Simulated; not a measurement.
PBE against PBE0 for MoH4. Each level is taken at its own relaxed geometries (where no basis is named, def2-TZVP with def2 ECPs; DFT functionals carry a dispersion term only where D3 is named).

The structure compared is the lowest at PBE0 among those that both levels reach and that pass the checks made (modes over 15 cm⁻¹, clear bonding, no singlet with degenerate open orbitals and, where defined, T1 under 0.022 for singlets or 0.03 for open shells and <S²> within 0.1 of the pure value). Its geometry at PBE0:

```xyz
5

Mo     0.1896    -0.1839     0.6273
H      1.5475     0.3794    -0.1816
H     -0.1277     1.2404    -0.1343
H     -1.2347     0.1121    -0.1417
H     -0.3747    -1.5479    -0.1697
```
Charge 0, spin multiplicity 3.

```json
[
 {"quantity": "mean Mo–H bond of the triplet (Å)", "PBE": "1.672", "r2SCAN": "1.665", "PBE0": "1.662", "PBE − PBE0": "+0.010"},
 {"quantity": "highest mode of the triplet (cm⁻¹)", "PBE": "1970", "r2SCAN": "2010", "PBE0": "2028", "PBE − PBE0": "-59"},
 {"quantity": "harmonic zero-point energy of the triplet (kcal/mol)", "PBE": "15.59", "r2SCAN": "15.83", "PBE0": "15.71", "PBE − PBE0": "-0.12"}
]
```

Open shells are unrestricted. Only some starts were tried; other isomers or loose complexes may lie lower. Multiplicity 1 is left out (<S²> = 1.000 at PBE0). Modes are matched by rank, not by symmetry. The multiplicity alone is fixed; the levels may sit in different spatial states. CCSD(T) was run as well, but none of its ends passes the checks.

PBE0 is itself an approximate functional, so these are differences between two approximations. Differences are taken before rounding.
Like structures have the same bonds, angles within 12° and torsions within 30°; open shells and d-metal species must also agree within 0.045 Å and 12 % in the top mode, and such a diatomic may not be both longer by over 0.015 Å and stiffer by over 3 % at one level, to screen out the grossest mismatches of electronic state.
Spin–orbit coupling is left out, which matters for heavy atoms.
Bonds are judged by distance (1.2 times the sum of covalent radii, 1.32 for bridging hydrogen, 1.5 where pieces are held stiffly; atoms across a flat four-ring of two O, N, S or halogen bridges, and doubly bridged s-block atoms, are not joined).
